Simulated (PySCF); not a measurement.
## 29Si chemical shifts

- NMR shieldings at PBE0/pcSseg-1/GIAO
- coordinates at the GFN2-xTB level
- program: PySCF 2.14
- one computed conformer, non-relativistic, in vacuum, averaged over atoms made equivalent by symmetry, fast rotation or ring inversion

Shieldings were converted by a linear fit to measured shifts: 29Si (scatter 8.9 ppm rms, 25.8 ppm with the 6 outliers that the fit left out vs TMS, solution or neat liquid). A few per cent of atoms miss by over 2 rms, more outside the fitted compound classes.

**Question.** Give the 29Si shifts of `NCC1=C[SiH2]C1([SiH3])[SiH3]`, `[SiH3]N[Si@@H]1[SiH2]CN1[SiH3]`, `C[Si@@H]1N[SiH2][SiH2]N1[SiH3]`, `[SiH3]/C=C/[Si@H]1CC[SiH2]N1`, `CCO/C([SiH3])=C\[SiH](F)F`, `c1ccc(C2C[SiH2]C2)cc1`, `C=C(C)C#CC1=C[SiH2][C@@H]1C`, `C=C[C@@H]1C[Si@H]1N([SiH3])[SiH3]`.

**Answer.** 
| compound | environment | δ (ppm) |
| --- | --- | --- |
| [NH2:1][CH2:2][C:3]1=[CH:4][SiH2:5][C:6]1([SiH3:7])[SiH3:8] | Si5: silicon bonded to 2 C, 2 H, in a 4-membered ring | -40.9 |
| [NH2:1][CH2:2][C:3]1=[CH:4][SiH2:5][C:6]1([SiH3:7])[SiH3:8] | Si7/8: silicon bonded to C, 3 H (×2) | -60.5 |
| [SiH3:1][NH:2][Si@@H:3]1[SiH2:4][CH2:5][N:6]1[SiH3:7] | Si3: silicon bonded to 2 N, Si, H, in a 4-membered ring | -11.4 |
| [SiH3:1][NH:2][Si@@H:3]1[SiH2:4][CH2:5][N:6]1[SiH3:7] | Si4: silicon bonded to C, Si, 2 H, in a 4-membered ring | -46.6 |
| [SiH3:1][NH:2][Si@@H:3]1[SiH2:4][CH2:5][N:6]1[SiH3:7] | Si7: silicon bonded to N, 3 H | -54.5 |
| [SiH3:1][NH:2][Si@@H:3]1[SiH2:4][CH2:5][N:6]1[SiH3:7] | Si1: silicon bonded to N, 3 H | -57.4 |
| [CH3:1][Si@@H:2]1[NH:3][SiH2:4][SiH2:5][N:6]1[SiH3:7] | Si2: silicon bonded to C, 2 N, H, in a 5-membered ring | -8.0 |
| [CH3:1][Si@@H:2]1[NH:3][SiH2:4][SiH2:5][N:6]1[SiH3:7] | Si5: silicon bonded to N, Si, 2 H, in a 5-membered ring | -44.9 |
| [CH3:1][Si@@H:2]1[NH:3][SiH2:4][SiH2:5][N:6]1[SiH3:7] | Si4: silicon bonded to N, Si, 2 H, in a 5-membered ring | -52.0 |
| [CH3:1][Si@@H:2]1[NH:3][SiH2:4][SiH2:5][N:6]1[SiH3:7] | Si7: silicon bonded to N, 3 H | -53.3 |
| [SiH3:1]/[CH:2]=[CH:3]/[Si@H:4]1[CH2:5][CH2:6][SiH2:7][NH:8]1 | Si4: silicon bonded to 2 C, N, H, in a 5-membered ring | -18.4 |
| [SiH3:1]/[CH:2]=[CH:3]/[Si@H:4]1[CH2:5][CH2:6][SiH2:7][NH:8]1 | Si7: silicon bonded to C, N, 2 H, in a 5-membered ring | -25.4 |
| [SiH3:1]/[CH:2]=[CH:3]/[Si@H:4]1[CH2:5][CH2:6][SiH2:7][NH:8]1 | Si1: silicon bonded to C, 3 H | -66.2 |
| [CH3:1][CH2:2][O:3]/[C:4]([SiH3:5])=[CH:6]\[SiH:7]([F:8])[F:9] | Si7: silicon bonded to C, 2 F, H | -23.8 |
| [CH3:1][CH2:2][O:3]/[C:4]([SiH3:5])=[CH:6]\[SiH:7]([F:8])[F:9] | Si5: silicon bonded to C, 3 H | -73.6 |
| c1ccc(C2C[SiH2]C2)cc1 | silicon bonded to 2 C, 2 H, in a 4-membered ring | -39.0 |
| C=C(C)C#CC1=C[SiH2][C@@H]1C | silicon bonded to 2 C, 2 H, in a 4-membered ring | -40.5 |
| [CH2:1]=[CH:2][C@@H:3]1[CH2:4][Si@H:5]1[N:6]([SiH3:7])[SiH3:8] | Si7/8: silicon bonded to N, 3 H (×2) | -45.9 |
| [CH2:1]=[CH:2][C@@H:3]1[CH2:4][Si@H:5]1[N:6]([SiH3:7])[SiH3:8] | Si5: silicon bonded to 2 C, N, H, in a 3-membered ring | -62.7 |

Run times: 8 timed runs behind this (PBE0/pcSseg-1 NMR shielding; inputs of 19 to 22 atoms) needed 48 s to 1.7 min of wall time each (median 65 s), on one thread of various Arm Neoverse and Intel Xeon processors (where recorded). Some hosts were shared with other jobs.
